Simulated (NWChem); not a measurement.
```csv
,SMILES,formula,geometry optimised at
A,[InH]([I])[I],InHI2,PBE0/def2-SVP
B,[CH3][Cd][I],CH3CdI,PBE0/def2-SVP
C,[Se](I)C,CH3ISe,PBE0/def2-SVP
D,[I][In]([I])[I],InI3,PBE0/def2-SVP
```

### Question
Rank by lowest singlet excitation energy, lowest first, as NWChem gives it at CAM-B3LYP/def2-SVPD, TDA; def2 core potentials past Kr.

### Answer
C (2.40 eV), D (3.75 eV), A (4.44 eV), B (5.19 eV)
